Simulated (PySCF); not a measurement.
A calculated (r2SCAN, PySCF 2.14, cc-pVDZ-X2C, scalar relativity by spin-free X2C-1e) atom or ion has these occupied shells.

```csv
shell,electrons,orbital energy (eV),"rms radius, mean of both spins (bohr)"
1s α,1,-134844.2,0.0138
1s β,1,-134844.2,0.0138
2s α,1,-25882.7,0.0561
2s β,1,-25882.7,0.0561
2p α,3,-21232.5,0.0538
2p β,3,-21232.5,0.0538
3s α,1,-6699.8,0.143
3s β,1,-6698.8,0.143
3p α,3,-5417.1,0.150
3p β,3,-5416.1,0.150
3d α,5,-4311.7,0.138
3d β,5,-4310.9,0.138
4s α,1,-1793.0,0.307
4s β,1,-1792.5,0.307
4p α,3,-1370.5,0.332
4p β,3,-1370.2,0.332
4d α,5,-952.53,0.348
4d β,5,-952.12,0.348
4f α,7,-538.89,0.341
4f β,7,-538.07,0.341
5s α,1,-426.46,0.626
5s β,1,-423.62,0.626
5p α,3,-292.01,0.705
5p β,3,-288.19,0.705
5d α,5,-151.47,0.824
5d β,5,-146.91,0.824
6s α,1,-78.235,1.38
6s β,1,-74.656,1.38
6p α,3,-45.175,1.70
6p β,3,-42.741,1.70
5f α,7,-25.953,1.24
5f β,2,-23.085,1.24
7s α,1,-17.492,3.56
```

Task: Name the element and its charge.

Result: Cf²⁺ (californium, charge +2), in [Rn] 5f9 7s1, one real determinant (an excited configuration).
